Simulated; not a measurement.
Isolated molecules relaxed with PBE0-D4/def2-TZVP; ΔE leaves out vibrations. CBS: MP2 limit from def2 TZ/QZ plus the TZ coupled-cluster correction, frozen cores. Functionals use def2-TZVPP. Scalar relativity is left out up to krypton. Each species was taken in one conformer, which may not be the lowest.

`B[O][Al]([OH])[F]` + `C[NH][ZnH]` → `B[N](C)[ZnH]` + `[OH][Al]([OH])[F]`  (ligand exchange at a B–O bond)

```tsv
species	ωB97M-V energy (Eh)
`B[O][Al]([OH])[F]`	-519.63890
`C[NH][ZnH]`	-1875.13140
`B[N](C)[ZnH]`	-1900.61136
`[OH][Al]([OH])[F]`	-494.16821
```

(1) Work out ΔE.

Largest T1 diagnostic among the species: 0.016.

## Answers

(1) ΔE = (-1900.61136) + (-494.16821) − (-519.63890) − (-1875.13140) = -0.00927 Eh = -24.3 kJ/mol. CCSD(T)/CBS gives -26.1 kJ/mol.

The D4 term adds −3.6 kJ/mol with B3LYP and −1.8 kJ/mol with PBE0; it sums over pairs of atoms, weighted by their polarisabilities, and B3LYP, whose exchange is more repulsive, gets the larger term. In def2-TZVPP, CCSD(T) changes the Hartree–Fock value by −27.7 kJ/mol (the triples alone add −4.7 kJ/mol) and MP2 changes it by −28.9 kJ/mol.

B3LYP here is the variant with VWN-RPA as its local correlation; programs differ in this.

Wall-clock times of runs on species here (6 to 10 atoms): PBE0-D4/def2-TZVPP single point (4 runs), 1.6 to 3.4 s each on 2 to 4 threads; PBE0-D4/def2-TZVP vibrational analysis (3 runs), 59 s to 2.1 min each on 2 threads. They ran on various AMD EPYC, Arm Neoverse and Intel Xeon processors (where recorded). Some hosts were shared, so the times are rough. The program was a development build.
